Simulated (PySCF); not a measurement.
CH8AlP, neutral, multiplicity 1. Atoms are numbered in the order given.

```xyz
11

Al     0.7816    -0.8364     0.0000
H      1.5957    -0.6751     1.3674
H      1.5957    -0.6751    -1.3674
C     -0.9007    -1.8787     0.0000
H     -0.6720    -2.9600     0.0000
H     -1.5219    -1.6897    -0.8924
H     -1.5219    -1.6897     0.8924
P     -0.1924     1.5508     0.0000
H     -1.0251     1.9613     1.0732
H     -1.0251     1.9613    -1.0732
H      0.7035     2.6503     0.0000
```
Charge 0, spin multiplicity 1.

Geometry: B3LYP-D3(BJ)/def2-SVP.

The numbers are results of HF/def2-TZVPD (PySCF), not measurements.

Symmetry labels are those of the subgroup Cs that the program uses (full group Cs).

Question: List the valence orbital energies around the gap with their symmetry. (Estimate from the structure and the level; the computed values follow.)

Answer: 
```tsv
orbital	symmetry	energy (eV)
HOMO−7	A'	-15.67
HOMO−6	A"	-15.66
HOMO−5	A'	-15.04
HOMO−4	A"	-14.16
HOMO−3	A'	-14.09
HOMO−2	A'	-11.49
HOMO−1	A"	-10.72
HOMO	A'	-10.47
LUMO	A'	1.52
LUMO+1	A'	1.84
LUMO+2	A'	2.31
LUMO+3	A'	2.73
```
